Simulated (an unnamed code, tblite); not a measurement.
Isomers of Mg$_{2}$Al$_{4}$O$_{8}$ (singlet), found by a short tight-binding search and relaxed with PBE-D4/def2-SVP in the unnamed code.

The xTB rows come from tblite.

A: It holds 1 O–O bond.

Other spin states weren't relaxed.

A:

```xyz
14

Mg   -1.960    0.034   -1.723
Mg   -0.745    1.918    0.185
Al    1.915    1.632    1.065
Al   -0.922   -1.612    0.118
Al    1.234   -1.142    1.377
Al    1.188    0.457   -1.283
O    -1.495    0.099    0.762
O    -2.512    0.959   -0.022
O    -0.322    1.160   -1.768
O     0.940   -1.071   -0.420
O     2.474    1.387   -0.613
O    -0.144   -2.156    1.629
O    -1.801   -1.815   -1.334
O     2.150    0.148    2.027
```

B:

```xyz
14

Mg   -1.946    0.697   -0.340
Mg   -0.605   -1.396    1.314
Al   -0.663    2.368    1.104
Al    1.048    1.012   -0.138
Al    1.795   -1.778   -0.116
Al   -0.360   -1.151   -1.547
O     1.002   -2.190   -1.655
O     2.359   -0.132   -0.128
O     0.886    2.705    0.396
O    -2.273    2.406    0.540
O     0.997   -2.401    1.264
O    -0.348    0.560    1.227
O    -1.714   -1.305   -0.418
O    -0.177    0.607   -1.503
```

Estimate their order by electronic energy at PBE0-D4/def2-TZVP, counted from the lowest.

B (0.0) < A (111.5), in kcal/mol.

Do the other levels pick the same lowest one?

All that were run do. Energies above each level's lowest (kcal/mol):

```
              level      A    B
           GFN1-xTB   70.6  0.0
           GFN2-xTB   77.0  0.0
   PBE-D4/def2-TZVP  104.8  0.0
r2SCAN-D4/def2-TZVP  114.7  0.0
  PBE0-D4/def2-TZVP  111.5  0.0
```
Point groups (tolerance 0.1 Å): A not assigned, B not assigned. Lower isomers may exist.

Wall-clock times with 14 atoms in the input: PBE-D4/def2-TZVP single point in the unnamed code (2 runs), 9.5 to 13 s each on 6 threads; r2SCAN-D4/def2-TZVP single point in the unnamed code (2 runs), 17 s each on 6 threads; PBE0-D4/def2-TZVP single point in the unnamed code (2 runs), 27 to 32 s each on 6 threads. They ran on Intel Xeon at 2.7 GHz. The times give a sense of scale, and aren't a controlled comparison. The hosts were shared, so the times are rough. The unnamed code was a development build.
